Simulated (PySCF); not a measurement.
Someone meant to run DF-MP2/cc-pVDZ (PySCF) on CHO3, charge -1, singlet, at a GFN2-xTB geometry.

Input for PySCF:
```python
from pyscf import gto, scf, mp

mol = gto.M(
    atom='''
O     1.138474   -0.585984    0.066695
C    -0.172376    0.044783   -0.011057
O    -0.127316    1.272809    0.018877
O    -1.102426   -0.738584   -0.093072
H     1.764399    0.145372    0.126345
''',
    basis='cc-pvdz',
    charge=-1,
    spin=0,
    verbose=3,
)

mf = scf.RHF(mol)
mf = mf.density_fit(auxbasis='def2-universal-jkfit')
mf.kernel()

pt = mp.MP2(mf)
pt.kernel()
print('E(MP2) = %.10f' % pt.e_tot)
```

It wrote (shortened):

```
converged SCF energy = -263.100462523319
E(DFRMP2) = -263.783900810036  E_corr = -0.683438286716777
E(SCS-DFRMP2) = -263.755122944831  E_corr = -0.654660421511991
E(MP2) = -263.7839008100
```

**Question.** Find the mistake and give the fix.

**Answer.** frozen was left out, so core electrons are correlated in a valence basis. The run ends without an error, but with the wrong result: -263.78390 Eh against -263.77489 Eh for the correct input (-5.65 kcal/mol). Signs: MP2 correlation energy -0.6834 Eh in place of -0.6744 Eh. Mend: frozen=4.
```diff
-pt = mp.MP2(mf)
+pt = mp.MP2(mf, frozen=4)
 pt.kernel()
```
